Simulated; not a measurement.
Values are calculated unless marked as measured or tabulated.
Species: No LXXII. Configuration: [Ar] 3d10 4s2 4p1.

Code: a radial shooting solver on a logarithmic mesh with Libxc functionals. Model: scalar-relativistic Kohn-Sham, LB94 model potential, spin-polarised, spherical densities, finite nucleus; open shells are filled with parallel spins first (spin-orbit coupling, left out, can overturn this in heavy ions); Fermi nuclear charge, rms radius 5.9 fm (estimated from 0.836 A^(1/3) + 0.57 fm).

Energy parts (eV):
kinetic: 1099021.51
electron-nucleus: -2078414.05
Hartree: 124282.68
(The LB94 potential has no energy functional, so no total or exchange-correlation energy is given.)

Orbitals (lengths in bohr, moments of r in powers of bohr; r(max) is where P^2 peaks):
orbital  occ.  eigenvalue (eV)    r(max)
1s up       1        -155270.1  0.006625
1s down     1        -155270.0  0.006625
2s up       1        -34129.98   0.04075
2s down     1        -34128.77   0.04076
2p up       3        -28155.10   0.03603
2p down     3        -28153.53   0.03604
3s up       1        -12216.34    0.1155
3s down     1        -12215.68    0.1155
3p up       3        -10572.91    0.1205
3p down     3        -10572.66    0.1205
3d up       5        -9422.893   0.09853
3d down     5        -9422.594   0.09853
4s up       1        -6069.005    0.2426
4s down     1        -6068.996    0.2424
4p up       1        -5450.794    0.2584
4p down     0        -5449.546    0.2581

The highest occupied level is 4p up at -5450.8 eV. The spin density at the nucleus is -184.9 e/bohr^3 (1s -99.0, 2s 110.3, 3s 140.3, 4s -336.4). Summed over all electrons, <r^2> = 0.5463 bohr^2, which gives a Langevin (diamagnetic) susceptibility term of -0.433 x 10^-6 cm^3/mol. Spin moment in Bohr magnetons: 1. The electron density at the nucleus is 1.642e+07 e/bohr^3 (large components only). The density falls to 0.001 e/bohr^3 at r = 0.64 bohr. For comparison, the ionisation energy in NIST's Atomic Spectra Database is 5850 eV (theoretical). In exact Kohn-Sham theory the highest level is minus the ionisation energy, but local and semilocal functionals leave it too shallow, through self-interaction and a potential that decays too fast; potentials with the right tail come closer.

Run time: the run behind this needed 0.17 s of wall time on one thread (processor not recorded).
